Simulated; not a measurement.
The gradient vanishes at this geometry of GaH4, reached from a start meant as GaH4 (point group C2v).

```xyz
5

Ga    -0.2755    -0.2755     0.0000
H      1.1801     0.8153    -0.3428
H      0.8153     1.1801     0.3428
H     -1.3689     0.3269    -0.9023
H      0.3269    -1.3689     0.9023
```
Charge 0, spin multiplicity 2.

Task: Minimum or saddle, according to PBE/def2-TZVP, unrestricted?

Result: First-order saddle, 538i cm⁻¹. Vibrational wavenumbers (cm⁻¹): 538i, 490, 561, 740, 892, 1221, 2018, 2065, 2696. The lowest imaginary mode moves mainly H4, H5. Stepping along it and relaxing lowers the energy by 35.77 kJ/mol: it keeps the bonding that the shown geometry already has, which is not the intended one, and the centre is pyramidal, angles summing to 311°; an H2 unit (H2–H3 0.77 Å) sits side-on at Ga1 (that point against this one: Ga–H 1.60/2.25 against 1.54/1.85 Å; H–H 0.77 against 0.86 Å; sorted bond angles differing by up to 32°; H–Ga–H–H torsions 61° against 93°, perhaps another electronic state), and the point group is then Cs (minimum). At the final point <S²> = 0.75.
